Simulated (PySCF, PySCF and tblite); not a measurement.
A run on one conformer of C14H11BrOS3, numbered as in [CH3:1][O:2][c:3]1[cH:4][c:5]([Br:6])[s:7][c:8]1-[c:9]1[s:10][c:11](-[c:12]2[cH:13][cH:14][cH:15][s:16]2)[cH:17][c:18]1[CH3:19], from an ensemble study. The sound level was PBE0/6-31G* on GFN2-xTB geometries.

Input:

```
{"job": {"xc": "PBE0", "basis": "6-31G*", "scf": {"conv": 0.001, "max_cycle": 79}, "kind": "nmr", "pop": false}, "charge": 0, "multiplicity": 1}
C     -3.112508    -1.025595     2.262184
O     -2.206911    -0.599683     1.271394
C     -2.718711    -0.176161     0.089857
C     -4.080199    -0.108472    -0.273421
C     -4.241908     0.366657    -1.540624
Br    -5.874214     0.621467    -2.430717
S     -2.747616     0.741046    -2.319603
C     -1.853636     0.249098    -0.908164
C     -0.435001     0.291061    -0.821701
S      0.335025    -0.224841     0.654922
C      1.908324     0.110314    -0.007269
C      3.090225    -0.116794     0.755590
C      3.197572    -0.599907     2.034838
C      4.528687    -0.701361     2.478167
C      5.426814    -0.297171     1.541896
S      4.665368     0.219207     0.090104
C      1.809608     0.589139    -1.290482
C      0.494041     0.696399    -1.764174
C      0.157909     1.191742    -3.130155
H     -3.788087    -0.217352     2.559151
H     -2.499782    -1.316202     3.113370
H     -3.697686    -1.886441     1.923888
H     -4.903795    -0.391483     0.355461
H      2.339413    -0.868725     2.624673
H      4.807219    -1.060565     3.452773
H      6.495920    -0.268758     1.609825
H      2.672938     0.856162    -1.875101
H     -0.389849     0.436062    -3.693368
H     -0.466141     2.083964    -3.076910
H      1.068962     1.435752    -3.669895
```

Command: OMP_NUM_THREADS=1 python ens_run.py task.json out

Output:

```
final grid: 275528 points
cycle   1  E = -4382.1330410152  dE =  3.030e+00  |g| = 6.408e-01  |ddm| = 6.391e+00
cycle   2  E = -4382.0399201179  dE =  9.312e-02  |g| = 8.948e-01  |ddm| = 1.619e+00
cycle   3  E = -4382.2261118577  dE = -1.862e-01  |g| = 1.693e-01  |ddm| = 1.139e+00
cycle   4  E = -4382.2323943249  dE = -6.282e-03  |g| = 7.568e-02  |ddm| = 2.705e-01
cycle   5  E = -4382.2337195239  dE = -1.325e-03  |g| = 2.712e-02  |ddm| = 1.117e-01
cycle   6  E = -4382.2338960226  dE = -1.765e-04  |g| = 9.684e-03  |ddm| = 4.062e-02
converged SCF energy = -4382.2338960226

GIAO shielding tensors (ppm)
atom      isotropic    diamagn.    paramagn.     s11        s22        s33       span
  0 C      141.362     243.815    -102.452    115.493    118.884    189.709     74.216
  1 O      248.975     407.337    -158.361    149.737    283.628    313.562    163.826
  2 C       55.167     252.049    -196.882     18.698     42.489    104.314     85.616
  3 C       83.755     261.263    -177.508     14.873     81.254    155.137    140.264
  4 C       68.246     269.205    -200.960     -4.953     93.010    116.680    121.633
  5 Br    2203.823    3114.691    -910.869   1683.638   1995.748   2932.081   1248.444
  6 S      350.669    1061.399    -710.730    187.876    401.275    462.857    274.981
  7 C       75.045     264.429    -189.384     32.825     58.989    133.322    100.497
  8 C       68.585     270.918    -202.333      7.149     59.887    138.719    131.569
  9 S      348.359    1069.295    -720.936    251.222    383.637    410.217    158.995
 10 C       61.205     271.719    -210.514     -4.052     49.937    137.731    141.783
 11 C       57.572     256.378    -198.806      0.587     40.157    131.971    131.384
 12 C       81.466     262.036    -180.570     19.362     68.726    156.309    136.947
 13 C       76.568     257.621    -181.053      6.684     63.465    159.555    152.871
 14 C       76.603     267.751    -191.148     -2.389     78.071    154.128    156.517
 15 S      359.206    1061.024    -701.818    233.437    414.404    429.777    196.340
 16 C       75.625     263.547    -187.922     16.475     74.764    135.636    119.161
 17 C       70.723     253.468    -182.745     21.398     43.776    146.995    125.597
 18 C      177.765     253.851     -76.086    171.220    171.927    190.149     18.929
 19 H       28.447      29.552      -1.105     24.276     26.352     34.712     10.436
 20 H       27.916      30.517      -2.601     22.241     27.292     34.215     11.974
 21 H       28.447      29.551      -1.103     24.285     26.337     34.720     10.435
 22 H       25.845      29.300      -3.455     20.286     25.843     31.407     11.121
 23 H       25.308      37.232     -11.924     19.730     26.166     30.029     10.299
 24 H       25.680      26.800      -1.119     22.398     26.248     28.395      5.998
 25 H       25.721      25.036       0.685     22.175     26.083     28.906      6.731
 26 H       25.440      32.621      -7.181     19.379     26.210     30.731     11.352
 27 H       30.125      31.141      -1.016     24.698     31.033     34.645      9.947
 28 H       30.130      31.108      -0.979     24.725     30.962     34.702      9.977
 29 H       30.017      29.712       0.304     23.269     30.490     36.292     13.023
```

Problem. What is wrong with this calculation, and what did it do to the result?

Solution. The setting at fault: SCF threshold far too loose. Its loose threshold was met, which isn't self-consistency. Shieldings averaged over the conformers (ppm), as run and sound:
```
atoms  as run   sound
   C1   141.4   141.4
   O2   248.9   249.1
   C3    55.2    55.1
   C4    83.8    83.7
   C5    68.3    67.9
  Br6  2203.8  2208.5
   S7   350.7   349.1
   C8    75.1    76.1
   C9    68.7    69.0
  S10   347.2   344.6
  C11    61.2    61.3
  C12    57.7    57.9
  C13    81.7    81.6
  C14    76.5    76.5
  C15    76.7    76.6
  S16   358.6   357.8
  C17    76.0    76.1
  C18    70.7    71.3
  C19   177.8   177.4
   H1    28.3    28.3
   H4    25.8    25.9
  H13    25.3    25.3
  H14    25.7    25.6
  H15    25.7    25.7
```

Time and hardware: inputs of 30 atoms, on one thread of Arm Neoverse V1. PBE0/6-31G* NMR shielding in PySCF, 2.5 min. The hosts were shared with other jobs, which can slow a run.
